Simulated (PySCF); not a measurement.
Species: C2H9NO2Si3.
Structure used (GFN2-xTB), in Å, numbered top down from 1:
```xyz
17
C2H9NO2Si3 angstrom
O      0.1699    2.2504   -0.1836
Si    -0.4822    0.7805    0.0158
N      0.8299   -0.3124    0.1298
Si     2.3612    0.2880   -0.4630
Si     0.4961   -1.8852    0.8124
C     -2.1295    0.2911   -0.7755
C     -2.6102    0.3286    0.4632
O     -1.5923    0.7104    1.3104
H     -0.3734    3.0244   -0.0482
H      2.8604    1.3386    0.4214
H      3.2537   -0.8693   -0.4625
H      2.1426    0.7938   -1.8167
H      1.7749   -2.5907    0.8090
H     -0.4890   -2.5584   -0.0417
H     -0.0226   -1.7428    2.1719
H     -2.6259    0.0203   -1.6848
H     -3.5707    0.1446    0.9120
```

The calculation used TDDFT B3LYP/def2-SVPD, vertical, gas phase, core orbitals frozen in the response (PySCF).

Transition dipole moments from the ground state, in atomic units and in the frame of the coordinates above (overall signs are arbitrary), for the states with f of 0.002 or more among the lowest 8:

```
state  E (eV)      μx      μy      μz
   S1   5.358   0.207   0.040  -0.459
   S2   5.469  -0.179   0.134   0.157
   S3   6.050  -0.116   0.097  -0.148
   S6   6.369  -0.037  -0.073  -0.167
   S7   6.531   0.292  -0.301  -0.122
   S8   6.578   0.044  -0.229   0.321
```

Task: What oscillator strength does each state have?

Result: f = (2/3) ΔE |μ|² with ΔE in hartree (27.2114 eV).

```tsv
state	|μ|² (au)	|μ| (D)	f
S1	0.255	1.28	0.033
S2	0.074	0.69	0.010
S3	0.045	0.54	0.007
S6	0.035	0.47	0.005
S7	0.191	1.11	0.031
S8	0.157	1.01	0.025
```

Task: Which bond between heavy atoms lies closest to the direction of the S1 transition dipole?

Result: C6–C7, at 7° from it; next Si2–O8 at 17°.

Task: What angle do the transition dipoles of S1 and S7 make?

Result: |cos θ| = |μa·μb| / (|μa| |μb|) = 0.47, so θ ≈ 62° (taken between 0 and 90°, since the signs are arbitrary).

Task: How is the summed strength of these states shared among x, y and z?

Result: (2/3) Σ ΔE μα² gives 0.026 for x, 0.028 for y and 0.057 for z, 0.111 in all.

Task: What peak molar absorption coefficient would the strongest computed level give as a lone Gaussian band 0.3 eV wide at half height?

Result: ε(max) = 2.175×10⁸ f / FWHM, with the width in cm⁻¹. S1: 2.175×10⁸ × 0.0335 / 2420 ≈ 3000 L mol⁻¹ cm⁻¹.

Hardware: one thread of an Arm Neoverse N1, on a shared host. Cost: 1.9 min, 1.0 GiB resident at most.

One conformer stands for the species.
